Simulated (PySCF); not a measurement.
An EPR job on `N#C[C@@H]1[CH]O[C@H]1C#N` [radical].

Computed with UKS B3LYP, pcH-1 on C H N O, non-relativistic, mean-field spin-orbit, GIAO (PySCF 2.14.0). Geometry: GFN2-xTB. A driver script takes a list of jobs; this job's settings line and coordinates (Å) are shown.

Command:
```bash
OMP_NUM_THREADS=1 python probes_run.py task.json out
```

Input:
```
{"job": {"kind": "epr", "basis": "pcH-1"}, "charge": 0, "multiplicity": 2}
N     -2.411177    -1.456982     0.825435
C     -1.496101    -0.775027     0.754966
C     -0.375539     0.114206     0.588781
C     -0.625471     1.255599    -0.356395
O      0.216235     0.783149    -1.344677
C      0.627321    -0.316433    -0.521832
C      2.017715    -0.266808    -0.131205
N      3.105217    -0.208861     0.211405
H      0.065344     0.362187     1.559648
H     -1.522366     1.787391    -0.607981
H      0.404248    -1.275750    -1.004108
```

What does the run print?

```
UKS, coarse grid
  cycle   1  E = -376.79061605  |g| = 5.79e-01
  cycle   2  E = -376.17322037  |g| = 1.34e+00
  cycle   3  E = -376.92616203  |g| = 1.27e-01
  cycle   4  E = -376.92937385  |g| = 9.30e-02
  cycle   5  E = -376.93255574  |g| = 1.80e-02
  cycle   6  E = -376.93269035  |g| = 5.30e-03
  cycle   7  E = -376.93270229  |g| = 2.71e-03
  cycle   8  E = -376.93270426  |g| = 1.85e-03
  cycle   9  E = -376.93270656  |g| = 4.84e-04
UKS, final grid
  cycle   1  E = -376.93270114  |g| = 7.93e-04
  cycle   2  E = -376.93270010  |g| = 1.79e-03
  cycle   3  E = -376.93270139  |g| = 1.95e-04
  cycle   4  E = -376.93270141  |g| = 4.21e-05
  cycle   5  E = -376.93270141  |g| = 3.30e-05
  cycle   6  E = -376.93270141  |g| = 1.40e-05
E = -376.93270141 Eh   <S^2> = 0.7535 (exact 0.7500)
g shifts (ppm)      1          2          3
  rmc          -203       -203       -203
  gc              0         28         37
  oz_so         -29       1280       2456
  total        -232       1105       2290
hyperfine (MHz)  atom isotope    a_iso     a_fc   dipolar eigenvalues
    0   14N       0.65       0.65     -1.25     -0.60      1.85
    1   13C      56.58      56.58     -2.80     -2.07      4.87
    2   13C     -12.25     -12.25     -2.42     -0.80      3.22
    3   13C     196.88     196.88    -75.83    -74.48    150.31
    4   17O     -27.64     -27.64    -73.81     35.34     38.47
    5   13C      -1.30      -1.30     -1.69     -1.49      3.18
    6   13C       0.20       0.20     -0.88     -0.55      1.42
    7   14N      -0.03      -0.03     -0.33      0.03      0.30
    8    1H      70.27      70.27     -5.34     -4.42      9.76
    9    1H     -18.64     -18.64    -33.95     -3.00     36.95
   10    1H       7.82       7.82     -3.32     -2.84      6.16
```

rmc, gc and oz_so are the mass-correction, gauge-correction and orbital-Zeeman/spin–orbit parts of the g shift along its three principal axes; a_iso is the isotropic hyperfine coupling and a_fc its Fermi-contact part. The program numbers atoms from 0.

How far is ⟨S²⟩ from the pure-spin value?

S = 0.5 gives S(S+1) = 0.75; the run has 0.7535, 0.0035 more.

Get g_iso from the total shifts.

Their mean is 1055 ppm; added to g_e = 2.002319 it gives 2.00337.

Main results: ⟨S²⟩ 0.754; g_iso 2.0034.

Isolated species at its GFN2-xTB geometry, gas phase.

Estimate the wall time. Hardware: an Intel Xeon at 2.70 GHz with one thread, no GPU, shared host with 64 logical CPUs at a one-minute load of 61. And the peak memory of the process?

About 67 s (density and orbital grids were written too), with 0.84 GiB resident at the peak, the Python interpreter and its libraries included.
Labels such as C1 count atoms from 1, the log's own numbers from 0.
